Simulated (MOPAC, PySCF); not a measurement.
[Mo(=O)2(OCH3)2], neutral singlet in the gas phase. 

Z-matrix (Å, degrees):
```
Mo
O 1 1.7075
O 1 1.7077 2 106.36
O 1 1.8694 2 110.24 3 -119.57
C 4 1.4149 1 138.33 2 58.10
H 5 1.1105 4 108.53 1 -179.70
H 5 1.1122 6 108.75 4 120.64
H 5 1.1122 6 108.77 7 118.70
O 1 1.8695 2 110.48 3 119.97
C 9 1.4146 1 139.09 2 -59.90
H 10 1.1105 9 108.54 1 179.68
H 10 1.1122 11 108.70 9 120.65
H 10 1.1122 11 108.76 12 118.67
```
Charge 0, spin multiplicity 1.

All levels are single points at this geometry (BP86-D3(BJ)/def2-SVP); Pople sets use spherical d functions. Orbital energies aren't observables, and empty levels follow the basis.

PM7 in MOPAC gives HOMO (eV) = -10.95.

Estimate the HOMO (eV) from each of these levels: B3LYP-D3(BJ)/def2-TZVP in PySCF; PBE-D3(BJ)/def2-TZVP in PySCF; TPSSh-D3(BJ)/def2-TZVP in PySCF; B3LYP/6-311+G** (LANL2DZ on Mo) in PySCF; B3LYP/6-31G* (LANL2DZ on Mo) in PySCF; B3LYP/LANL2DZ in PySCF; BP86/6-31G* (LANL2DZ on Mo) in PySCF; PBE/6-31G* (LANL2DZ on Mo) in PySCF; SVWN5/6-31G* (LANL2DZ on Mo) in PySCF; HF/6-31G* (LANL2DZ on Mo) in PySCF; AM1 in MOPAC; PM6 in MOPAC.


```
level                                     HOMO (eV)
----------------------------------------  ---------
B3LYP-D3(BJ)/def2-TZVP in PySCF               -8.39
PBE-D3(BJ)/def2-TZVP in PySCF                 -7.05
TPSSh-D3(BJ)/def2-TZVP in PySCF               -7.76
B3LYP/6-311+G** (LANL2DZ on Mo) in PySCF      -8.50
B3LYP/6-31G* (LANL2DZ on Mo) in PySCF         -8.18
B3LYP/LANL2DZ in PySCF                        -8.39
BP86/6-31G* (LANL2DZ on Mo) in PySCF          -6.95
PBE/6-31G* (LANL2DZ on Mo) in PySCF           -6.83
SVWN5/6-31G* (LANL2DZ on Mo) in PySCF         -7.00
HF/6-31G* (LANL2DZ on Mo) in PySCF           -12.56
AM1 in MOPAC                                 -11.73
PM6 in MOPAC                                 -10.65
```
